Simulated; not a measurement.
The same substitution along the group B, Al, Ga, In.

Program: an electronic-structure code. Geometries: PBE0-D4/def2-TZVP. ΔE: electronic, gas phase. CCSD(T)/CBS adds triple-zeta CCSD(T) − MP2 to the extrapolated MP2 energy (def2 sets, frozen cores). This one scheme is used for every species. Functionals use def2-TZVPP. Elements past krypton have def2 core potentials. For Ga, Ge, In outer-core shells are correlated without core-valence functions, which leaves a few kJ/mol of doubt a bond. Scalar relativity is left out up to krypton. One conformer a species, not always the lowest.

```
                                                            reaction  PBE0-D4 (kJ/mol)  CCSD(T)/def2-SVP (kJ/mol)  ωB97X-V (kJ/mol)  LDA (SPW92) (kJ/mol)  CCSD(T)/CBS(def2) (kJ/mol)
               `BN(C)C` + `S[SiH2][GeH3]` → `CS[SiH2][GeH3]` + `BNC`               -12                          5                -9                    -3                         -10
`C[N](C)[AlH2]` + `S[SiH2][GeH3]` → `CS[SiH2][GeH3]` + `C[NH][AlH2]`               -16                          1               -15                    -8                         -17
`C[N](C)[GaH2]` + `S[SiH2][GeH3]` → `CS[SiH2][GeH3]` + `C[NH][GaH2]`               -15                          4               -14                    -6                         -14
`C[N](C)[InH2]` + `S[SiH2][GeH3]` → `CS[SiH2][GeH3]` + `C[NH][InH2]`               -16                          4               -14                    -6                         -14
```

Largest T1 diagnostic: 0.017, for `C[N](C)[InH2]`.

Wall times of runs on species here (9 to 12 atoms): PBE0-D4/def2-TZVPP single point (10 runs), 0.85 to 8.5 s each; wB97X-V/def2-TZVPP single point (10 runs), 2.5 to 21 s each; PBE0-D4/def2-TZVP relaxation (10 runs), 4.7 to 76 s each; PBE0-D4/def2-TZVP vibrational analysis (10 runs), 28 s to 5.2 min each. They ran on 2 to 4 threads of various Arm Neoverse and Intel Xeon processors (where recorded). Some hosts were shared, and the program was a development build.
